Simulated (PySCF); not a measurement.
Ionisation energy of Fm(87+) by level of theory

Fm(87+) [Ne] 3s2 3p1 (2P) → Fm(88+) [Ne] 3s2 (1S), as a difference of total energies. All numbers are calculated (PySCF 2.14, scalar relativity by spin-free X2C-1e, in an uncontracted even-tempered set (16 s from 33 bohr⁻², ratio 2.5; 13 p from 43 bohr⁻², ratio 2.5; 4 d from 160 bohr⁻², ratio 2.7; 4 f from 240 bohr⁻², ratio 2.7)). Correlated levels: outer shells: 1s2 frozen; virtual orbitals above 40 to 60 times the deepest correlated orbital energy dropped. The calculations carry no spin-orbit coupling.

```
                method  ionisation energy (eV)
                   UHF                 13241.1
                   LDA                 13241.5
                   PBE                 13245.0
                  PBE0                 13244.3
                r2SCAN                 13244.5
               r2SCANh                 13244.3
SCS-MP2 (outer shells)                 13241.9
```

Task: Estimate what MP2 (outer shells) gives.

Result: 13242.0 eV, closest to SCS-MP2 (outer shells) among the rows shown.

Task: Estimate what TPSS gives.

Result: 13245.6 eV, closest to PBE among the rows shown.

A first-order spin-orbit estimate (lowest level to lowest level, LS coupling) adds 929.2 eV.

Breit and QED terms and the two-electron picture change are absent.

First order in ζ underestimates the shift of j = l − 1/2 levels at high Z.

For comparison: 14400 ± 250 eV (theoretical estimate listed by NIST; NIST Atomic Spectra Database, ionization energies).
